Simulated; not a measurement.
`FC(F)Cl` + `BCO` → `BCOC(F)F` + HCl at 700 K and 1 bar (substitution at a C–Cl bond).

Computed with an electronic-structure code on PBE0-D4/def2-TZVP structures; ΔE is electronic, products minus reactants. CCSD(T)/CBS is the MP2 limit (def2-TZVPP, def2-QZVPP) plus CCSD(T) − MP2 in def2-TZVPP, frozen cores. This one scheme is used for every species. One conformer a species, not always the lowest. Close contacts that the SMILES don't draw, and that count in the energies: O···B 1.68 Å in `BCO`.

```csv
species,CCSD(T)/CBS energy (Eh),H − E (kJ/mol),S (J/(mol·K))
`FC(F)Cl`,-698.00348,102.9,340.3
`BCO`,-140.98918,216.8,332.5
`BCOC(F)F`,-378.62708,275.9,457.2
HCl,-460.38127,38.4,211.8
```

H − E and S are ideal-gas, rigid-rotor, harmonic terms from PBE0-D4/def2-TZVP, for one conformer and one mirror image of each species. 1 Eh = 2625.50 kJ/mol, R = 8.31446 J/(mol·K).

By hand: ΔE, ΔH, ΔS and ΔG.

ΔE = (-378.62708) + (-460.38127) − (-698.00348) − (-140.98918) = -0.01569 Eh = -41.2 kJ/mol. Δ(H − E) = 275.9 + 38.4 − 102.9 − 216.8 = -5.4, so ΔH = -46.6 kJ/mol. ΔS = 457.2 + 211.8 − 340.3 − 332.5 = -3.8 J/(mol·K). ΔG = -46.6 − 700 × (-3.8)/1000 = -43.9 kJ/mol.

By hand: the equilibrium constant, and the temperature at which ΔG would vanish if ΔH and ΔS stayed fixed.

log₁₀ K = −ΔG/(RT ln 10) = 3.3. ΔG = 0 at ΔH/ΔS = 12263 K, far beyond where these terms or the molecules hold.

The number of gas molecules stays the same, so ΔS is small and ΔH decides. A doubt of 5 kJ/mol in ΔE shifts log₁₀ K by 0.4 here. Other conformers and mirror images would add mixing entropy, several J/(mol·K) or more a flexible species. These are equilibria of isolated gas molecules and say nothing of rates. Largest T1 diagnostic: 0.012 (customary marks: 0.02 for closed shells, 0.045 for open ones).

Wall-clock times of runs on species here (2 to 11 atoms): CCSD(T)/def2-QZVPP single point, 0.95 s on 2 threads; MP2/def2-QZVPP single point (3 runs), 8.5 to 20 s each on 2 to 4 threads; PBE0-D4/def2-TZVP relaxation (4 runs), 0.65 to 26 s each on 2 to 4 threads; PBE0-D4/def2-TZVP vibrational analysis (4 runs), 1.5 s to 2.1 min each on 2 to 4 threads. The processor was Arm Neoverse V2 (where recorded). Some hosts were shared with other jobs. The program was a development build.
